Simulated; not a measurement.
The numbers below are computed, except where a source is named.
Q: The mean radii <r> (bohr) of the occupied orbitals of an atom or ion are listed with their occupations. Code: a radial shooting solver on a logarithmic mesh with Libxc functionals. Model: scalar-relativistic Kohn-Sham, SOGGA, spin-polarised, spherical densities, finite nucleus; Fermi nuclear charge, rms radius of each element as measured or else 0.836 A^(1/3) + 0.57 fm.

| orbital | occ. | <r> |
|---|---|---|
| 1s up | 1 | 0.01481 |
| 1s down | 1 | 0.01481 |
| 2s up | 1 | 0.06224 |
| 2s down | 1 | 0.06224 |
| 2p up | 3 | 0.05719 |
| 2p down | 3 | 0.05719 |
| 3s up | 1 | 0.1605 |
| 3s down | 1 | 0.1605 |
| 3p up | 3 | 0.1635 |
| 3p down | 3 | 0.1635 |
| 3d up | 5 | 0.1484 |
| 3d down | 5 | 0.1484 |
| 4s up | 1 | 0.3503 |
| 4s down | 1 | 0.3503 |
| 4p up | 3 | 0.3752 |
| 4p down | 3 | 0.3752 |
| 4d up | 5 | 0.3914 |
| 4d down | 5 | 0.3914 |
| 4f up | 7 | 0.3971 |
| 4f down | 7 | 0.3970 |
| 5s up | 1 | 0.7495 |
| 5s down | 1 | 0.7495 |
| 5p up | 3 | 0.8468 |
| 5p down | 3 | 0.8458 |
| 5d up | 5 | 1.030 |
| 5d down | 5 | 1.022 |
| 6s up | 1 | 1.685 |
| 6s down | 1 | 1.670 |
| 6p up | 3 | 2.002 |

Name the element and its charge. Open shells, if any, are filled with parallel spins first.

A: Z = 87, francium, charge +4: Fr4+ in [Hg] 6p3. The 1s radius gives Z: for a bare nucleus <r> = (2 gamma + 1)/(2Z) with gamma = sqrt(1 - (Z/c)^2), 0.01463 bohr for Z = 87, and screening makes it slightly larger (0.01481 here). The occupations add up to 83, and the charge is Z minus that.

The run behind this took 0.4 s on one thread (processor not recorded).
